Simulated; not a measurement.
Values are calculated unless marked as measured or tabulated.
How relativity changes the ionisation of the curium ion Cm32+ ([Kr] 4d10 4f14 5s2 5p2) to Cm33+ ([Kr] 4d10 4f14 5s2 5p1). Spin-unpolarised spherical Kohn-Sham, PBE, point nucleus unless stated (finite: rms radius 5.8153 fm), a radial shooting solver on a logarithmic mesh with Libxc functionals. A level marked "c x" has the speed of light scaled by that factor and shares open shells by 2j + 1; other Dirac levels either fill j = l - 1/2 first or share by 2j + 1.

level                               E(Cm32+) (hartree)  E(Cm33+) (hartree)  IE (eV)   HOMO  <r> HOMO (bohr)
non-rel.                                   -27940.9457         -27903.0625   1030.9     5p           0.6467
scalar-rel.                                -30763.3573         -30723.8903   1074.0     5p           0.6184
scalar-rel., finite nucleus                -30736.9268         -30697.4575   1074.0     5p           0.6184
Dirac, 2j+1 shares                         -30902.9552         -30863.1885   1082.1  5p3/2           0.6324
Dirac, low j first                         -30907.6720         -30865.5885   1145.2  5p1/2           0.5799
Dirac, 2j+1 shares, finite nucleus         -30875.9171         -30836.1497   1082.1  5p3/2           0.6324
Dirac, c x 0.85                            -32785.4881         -32744.6869   1110.3  5p3/2           0.6277
Dirac, c x 3                               -28195.0765         -28157.0174   1035.6  5p3/2           0.6450
Dirac, c x 10                              -27963.2936         -27925.3948   1031.3  5p3/2           0.6465

NIST Atomic Spectra Database: 1140 eV (theoretical). The relativistic part of the total energy of Cm32+ is -2935 hartree (Dirac, 2j+1 shares, finite nucleus), 11 % of the non-relativistic value. Spin polarisation and multiplet splitting of open shells are left out at every level.

Beside tabulated values, note that relativity, absent from the non-relativistic runs, is large for the heavy elements, and spin-unpolarised runs miss the spin-polarisation part of the exchange energy of open shells, and scalar-relativistic runs lack spin-orbit coupling.

Cost: 18 timed runs behind this took 0.1 to 0.16 s of wall time each (median 0.14 s), on one thread (processor not recorded).
